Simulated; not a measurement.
## Relaxing a trial structure of C2H3FGa+

The starting geometry of this gas-phase singlet was optimised with GFN2-xTB.

```xyz
7

C     0.6310   -0.9580   -0.1156
C     0.1639   -1.2307   -1.2904
F    -1.6035    0.9319    2.4832
Ga   -0.5909    0.0951    1.3554
H     0.8174   -1.7592   -1.9866
H    -0.8158   -1.0004   -1.6912
H     1.5798   -1.1434    0.3681
```

Question: Predict what becomes of its bonds when it is optimised with B3LYP-D3(BJ)/6-311G**.

Answer: It keeps its bonds. Distances that change by over a tenth: C1–Ga4 (2.18 → 1.91 Å).

The energy falls by 0.36 eV over 10 steps:

```tsv
step	E − E(last) (eV)
1	0.358
2	0.096
3	0.036
4	0.013
5	0.000
6	0.000
7	0.000
8	0.000
9	0.000
10	0.000
```

Final geometry (Å):

```yaml
atoms:
  - { symbol: C, position_ang: [0.5813, -0.9007, -0.0183] }
  - { symbol: C, position_ang: [0.1384, -1.2007, -1.2390] }
  - { symbol: F, position_ang: [-1.5312, 0.8446, 2.3310] }
  - { symbol: Ga, position_ang: [-0.5288, 0.0208, 1.2278] }
  - { symbol: H, position_ang: [0.8016, -1.7272, -1.9219] }
  - { symbol: H, position_ang: [-0.8475, -0.9604, -1.6196] }
  - { symbol: H, position_ang: [1.5682, -1.1411, 0.3629] }
```

Frequencies at the end are all real (lowest 102 cm⁻¹). Run with an electronic-structure code, 8.4 s on 2 threads of Intel(R) Xeon(R) 6975P-C (Granite Rapids), with other jobs on the host.
